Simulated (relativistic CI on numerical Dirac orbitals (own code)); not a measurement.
Slater and spin-orbit integrals, Cf XLVIII

Computed by Dirac-Coulomb-Breit CI, orbitals from a KLI potential per configuration, model QED, unscaled Slater integrals (own radial code, finite nucleus).

Slater integrals F^k, G^k are unscaled and averaged over j, outside the closed core [Ar] 3d10 4p6 4d10; ζ comes from projecting the Hamiltonian with its Breit term on Σ l·s of the shell.

- 4s2 4f5: F^2(4f,4f) = 381920, F^4(4f,4f) = 250380, F^6(4f,4f) = 183590, ζ(4f) = 46824 cm⁻¹; <r>(4f) = 0.2783, <r^2>(4f) = 0.088 (bohr units).
- 4s2 4f4 5s: F^2(4f,4f) = 384350, F^4(4f,4f) = 252070, F^6(4f,4f) = 184850, ζ(4f) = 47514, G^3(4f,5s) = 50188 cm⁻¹; <r>(4f) = 0.2768, <r^2>(4f) = 0.08703, <r>(5s) = 0.4952, <r^2>(5s) = 0.2741 (bohr units).
- 4s2 4f4 5p: F^2(4f,4f) = 384530, F^4(4f,4f) = 252210, F^6(4f,4f) = 184960, ζ(4f) = 47584, F^2(4f,5p) = 155470, G^2(4f,5p) = 43739, G^4(4f,5p) = 42645, ζ(5p) = 776040 cm⁻¹; <r>(4f) = 0.2767, <r^2>(4f) = 0.08696, <r>(5p) = 0.5264, <r^2>(5p) = 0.3111 (bohr units).

Averages of the first 8 configurations, taken without configuration mixing, which lowers the lowest level and can move excited configurations by several eV; other configurations of the list can lie among them:

```tsv
Configuration	Parity	States	Average energy above the lowest level (eV)
4s2 4f5	odd	2002	68.9
4s2 4f4 5s	even	2002	514.1
4s2 4f4 5p	odd	6006	695.6
4s2 4f3 5s2	odd	364	976.1
4s 4f6	even	6006	1360.8
4s2 4f3 5s 5p	even	4368	1153.3
4s2 4f3 5p2	odd	5460	1339.3
4s2 4f4 6s	even	2002	1244.8
```

Timing: the calculation behind this took 1.9 s on one thread (processor not recorded).
